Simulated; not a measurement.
Computed with an electronic-structure code on PBE0-D4/def2-TZVP structures; ΔE is electronic, products minus reactants. CCSD(T)/CBS is the MP2 limit (def2-TZVPP, def2-QZVPP) plus CCSD(T) − MP2 in def2-TZVPP, frozen cores. This one scheme is used for every species. Functionals use def2-TZVPP. HSE06 is defined as in plane-wave codes. For Br outer-core shells are correlated without core-valence functions, which leaves a few kJ/mol of doubt a bond. Scalar relativity is left out up to krypton. One conformer a species, not always the lowest.

Consider the hydrogenolysis of the Si–N bond: `C[Si](N)(Cl)Br` + H₂ → `C[SiH](Cl)Br` + NH₃.

Is it downhill or uphill in electronic energy at CCSD(T)/CBS, and by how much? (Best estimate.)

Computed: Uphill: ΔE = +11.0 kcal/mol.

What do these levels give: LDA (SPW92), PBE-D4, BLYP-D4, PBE0-D4, HSE06-D4, ωB97X-V, PBE, r2SCAN, HSE06, HF/def2-SVP, CCSD/def2-TZVPP, MP2/CBS(def2)? (An estimate is asked.)

The program gave: LDA (SPW92) 11.7, PBE-D4 10.5, BLYP-D4 11.6, PBE0-D4 10.4, HSE06-D4 10.3, ωB97X-V 10.7, PBE 8.8, r2SCAN 11.4, HSE06 8.9, HF/def2-SVP 5.9, CCSD/def2-TZVPP 9.6, MP2/CBS(def2) 12.8 kcal/mol.

Largest T1 diagnostic among the species: 0.008.

Leaving LDA and LC-ωPBE aside and taking each functional with its dispersion term where it has one, the values, not all of them listed here, spread over 1.9 kcal/mol, from B2PLYP to revPBE-D4. LDA lies +2.9 kcal/mol from PBE without D4. From BLYP to BHLYP (50 % exact exchange), in def2-TZVPP and without D4, ΔE moves by +0.8 kcal/mol. At CCSD(T), def2-SVP lies −2.7 kcal/mol from the extrapolated value and def2-TZVPP −0.5 kcal/mol.

Wall-clock times of runs on species here (2 to 10 atoms): revPBE-D4/def2-TZVPP single point (4 runs), 0.1 to 2.7 s each; PBE0-D4/def2-TZVP vibrational analysis (4 runs), 0.15 s to 3.7 min each. They ran on 2 to 4 threads of various AMD EPYC, Arm Neoverse and Intel Xeon processors (where recorded). Some hosts were shared with other jobs. The program was a development build.
